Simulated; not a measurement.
Reactions of AlFH$_{3}$NTe, SMILES `[NH2][Al]([F])[TeH]`.

Isolated molecules relaxed with PBE0-D4/def2-TZVP; ΔE leaves out vibrations. CCSD(T)/CBS adds triple-zeta CCSD(T) − MP2 to the extrapolated MP2 energy (def2 sets, frozen cores). This one scheme is used for every species, atoms too. Functionals use def2-TZVPP. No spin–orbit coupling; open shells (•) take unrestricted orbitals. Spin–orbit coupling would lower the free atoms: a little for Al, F; strongly for Te. Elements past krypton have def2 core potentials. Bonds to Te are less sure, by a few kJ/mol each and by 10 to 20 or more in all where they break to atoms, as the def2 sets lack core-valence functions. Each species was taken in one conformer, which may not be the lowest.

```json
{"reaction": "`[NH2][Al]([F])[TeH]` + H₂O → `[OH][Al]([F])[TeH]` + NH₃", "ωB97M-V (kcal/mol)": "-10.5", "MP2/CBS(def2) (kcal/mol)": "-10.0", "CCSD(T)/CBS(def2) (kcal/mol)": "-10.1"}
{"reaction": "`[NH2][Al]([F])[TeH]` → Al• + F• + 3 H• + N• + Te•", "ωB97M-V (kcal/mol)": "548.0", "MP2/CBS(def2) (kcal/mol)": "568.5", "CCSD(T)/CBS(def2) (kcal/mol)": "555.6"}
{"reaction": "`[NH2][Al]([F])[TeH]` + `N[SiH3]` → `[NH2][Al]([F])[NH][SiH3]` + H₂Te", "ωB97M-V (kcal/mol)": "2.3", "MP2/CBS(def2) (kcal/mol)": "4.9", "CCSD(T)/CBS(def2) (kcal/mol)": "3.4"}
{"reaction": "`[NH2][Al]([F])[TeH]` + PH₃ → `[NH2][Al]([F])[PH2]` + H₂Te", "ωB97M-V (kcal/mol)": "15.1", "MP2/CBS(def2) (kcal/mol)": "17.7", "CCSD(T)/CBS(def2) (kcal/mol)": "16.0"}
{"reaction": "`[NH2][Al]([F])[TeH]` + H₂S → `[NH2][Al]([F])[SH]` + H₂Te", "ωB97M-V (kcal/mol)": "-0.1", "MP2/CBS(def2) (kcal/mol)": "2.3", "CCSD(T)/CBS(def2) (kcal/mol)": "1.2"}
{"reaction": "`[NH2][Al]([F])[TeH]` + NH₃ → `[NH2][Al]([NH2])[F]` + H₂Te", "ωB97M-V (kcal/mol)": "5.8", "MP2/CBS(def2) (kcal/mol)": "8.7", "CCSD(T)/CBS(def2) (kcal/mol)": "7.3"}
{"reaction": "`[NH2][Al]([F])[TeH]` + CH₃SH → `C[S][Al]([NH2])[F]` + H₂Te", "ωB97M-V (kcal/mol)": "2.0", "MP2/CBS(def2) (kcal/mol)": "4.2", "CCSD(T)/CBS(def2) (kcal/mol)": "3.1"}
{"reaction": "`[NH2][Al]([F])[TeH]` + H–F → `[NH2][Al]([F])[F]` + H₂Te", "ωB97M-V (kcal/mol)": "-17.3", "MP2/CBS(def2) (kcal/mol)": "-13.9", "CCSD(T)/CBS(def2) (kcal/mol)": "-15.4"}
```

Largest T1 diagnostic: 0.018, for Al•.

Wall times of runs on species here (2 to 11 atoms): PBE0-D4/def2-TZVPP single point (16 runs), 0.15 to 4.1 s each; wB97M-V/def2-TZVPP single point (16 runs), 0.55 to 15 s each; PBE0-D4/def2-TZVP relaxation (16 runs), 0.6 to 34 s each; PBE0-D4/def2-TZVP vibrational analysis (14 runs), 0.8 s to 2.6 min each. They ran on 2 to 4 threads of various AMD EPYC, Arm Neoverse and Intel Xeon processors (where recorded). Some hosts were shared, so the times are rough. The program was a development build.
